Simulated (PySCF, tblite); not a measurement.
Species: C7H8F2Si.
Cartesian coordinates in Å at the GFN2-xTB level; atoms count from 1:
```
atom  x, y, z in Å
C1     3.1813   -1.3364    0.2357
C2     2.6298   -0.4809   -0.3933
C3     1.9465    0.5696   -1.1219
C4     0.5413    0.7435   -0.5997
C5     0.1889    1.8587    0.0268
Si6   -0.6280   -0.7175   -0.8695
C7    -2.3655   -0.1552   -0.4024
C8    -3.0367   -0.6511    0.6092
F9    -2.6070   -1.5953    1.4415
F10   -4.2692   -0.2948    0.9792
H11    3.6754   -2.0877    0.7755
H12    2.5143    1.4994   -1.0188
H13    1.9143    0.2964   -2.1812
H14    0.8764    2.6781    0.1799
H15   -0.8059    2.0025    0.4151
H16   -0.2343   -1.8759   -0.0717
H17   -0.6644   -1.0522   -2.3015
H18   -2.8662    0.6051   -0.9792
```

Computed, not measured: PBE0/pcSseg-1 in PySCF (dipole) on a GFN2-xTB geometry, gas phase.

Masses are those of the commonest isotopes; rigid-rotor values at the optimised geometry. The values belong to one conformer with, in the numbering `[CH:1]#[C:2][CH2:3][C:4](=[CH2:5])[SiH2:6][CH:7]=[C:8]([F:9])[F:10]`, C2–C3–C4–C5 113°, C3–C4–Si6–C7 -171°, C4–Si6–C7–C8 -115°.

(1) Give the principal moments of inertia and the rotational constants in MHz.

(2) What kind of rotor is it?

(3) Is it planar, by Δ = Ic − Ia − Ib?

(4) Where do the levels up to J = 4 lie, in cm⁻¹?

(5) Predict some low-J microwave lines.

(6) Estimate the classical rotational partition function at 50 K, 200 K and 500 K.

Results:

(1) Ia = 226.55, Ib = 992.12, Ic = 1090.94 u·Å²; 505379 MHz·u·Å²/I gives A = 2231, B = 509.4, C = 463.3 MHz.

(2) A near-prolate asymmetric top: κ = (2 × 509.4 − 2231 − 463.3)/(2231 − 463.3) = -0.95.

(3) Not planar: Δ = Ic − Ia − Ib = -127.74 u·Å². For a rigid frame Δ = −2 Σ m c², so Σ m c² = 63.87 u·Å² lies off the ab plane: 13.31 from hydrogen and 50.56 from heavier atoms. The atom farthest from that plane is 2.36 Å away.

(4) Above 0(0,0):
J = 1: 1(0,1) 0.0324, 1(1,1) 0.0899, 1(1,0) 0.0914
J = 2: 2(0,2) 0.0973, 2(1,2) 0.1532, 2(1,1) 0.1578, 2(2,1) 0.3301, 2(2,0) 0.3301
J = 3: 3(0,3) 0.1945, 3(1,3) 0.2482, 3(1,2) 0.2574, 3(2,2) 0.4274, 3(2,1) 0.4276, 3(3,1) 0.7184, 3(3,0) 0.7184
J = 4: 4(0,4) 0.3240, 4(1,4) 0.3749, 4(1,3) 0.3902, 4(2,3) 0.5572, 4(2,2) 0.5576, 4(3,2) 0.8482, 4(3,1) 0.8482, 4(4,1) 1.2555, 4(4,0) 1.2555
The levels of one J sum to (2J + 1)J(J + 1)(A + B + C)/3.

(5) The dipole components are |μa| = 0.95 D, |μb| = 1.22 D, |μc| = 0.29 D. Intensities carry the squares of the components, which stand as 0.61 : 1.00 : 0.05 (a : b : c). Some lines, for components of 0.1 D or more:

| type | branch | J(Ka,Kc) | MHz | lower level (cm⁻¹) |
| --- | --- | --- | --- | --- |
| c | Q | 4(1,4) ← 4(0,4) | 1525 | 0.324 |
| c | Q | 1(1,1) ← 1(0,1) | 1721 | 0.032 |
| b | Q | 2(1,1) ← 2(0,2) | 1815 | 0.097 |
| b | Q | 3(1,2) ← 3(0,3) | 1887 | 0.195 |
| a | R | 2(0,2) ← 1(0,1) | 1944 | 0.032 |
| a | R | 2(1,1) ← 1(1,0) | 1991 | 0.091 |
| b | R | 4(0,4) ← 3(1,3) | 2271 | 0.248 |
| b | R | 1(1,1) ← 0(0,0) | 2694 | 0.000 |
| a | R | 3(0,3) ← 2(0,2) | 2914 | 0.097 |
| a | R | 3(2,1) ← 2(2,0) | 2922 | 0.330 |
| b | R | 2(1,2) ← 1(0,1) | 3620 | 0.032 |
| b | Q | 3(2,2) ← 3(1,3) | 5372 | 0.248 |
| b | R | 4(1,4) ← 3(0,3) | 5406 | 0.195 |
| b | Q | 4(2,3) ← 4(1,4) | 5466 | 0.375 |
| b | R | 2(2,1) ← 1(1,0) | 7155 | 0.091 |
| b | R | 4(2,3) ← 3(1,2) | 8985 | 0.257 |
| c | R | 4(2,2) ← 3(1,2) | 8999 | 0.257 |
| c | R | 4(2,3) ← 3(1,3) | 9262 | 0.248 |
| b | R | 4(2,2) ← 3(1,3) | 9276 | 0.248 |
| b | R | 3(3,1) ← 2(2,0) | 11640 | 0.330 |
| c | Q | 4(4,1) ← 4(3,1) | 12209 | 0.848 |
| b | Q | 4(4,0) ← 4(3,1) | 12209 | 0.848 |
| b | R | 4(3,2) ← 3(2,1) | 12610 | 0.428 |
| c | R | 4(4,0) ← 3(3,0) | 16102 | 0.718 |

(6) Point group C1, symmetry number σ = 1; q = (√π/σ)·√((kT/h)³/(ABC)), k/h = 20836.6 MHz/K: 82200 at 50 K, 657000 at 200 K, 2600000 at 500 K.

Its lowest GFN2-xTB frequency is 12 cm⁻¹, too small to tell a flat minimum from a shallow saddle. Constants of a rigid frame at the computed geometry: no zero-point averaging, no centrifugal distortion.

The run took 77 s on Arm Neoverse N1, one thread, shared host, and the process peaked at 0.88 GiB of memory. This is the PBE0/pcSseg-1 job that gave the dipole, with the shieldings it also computed.
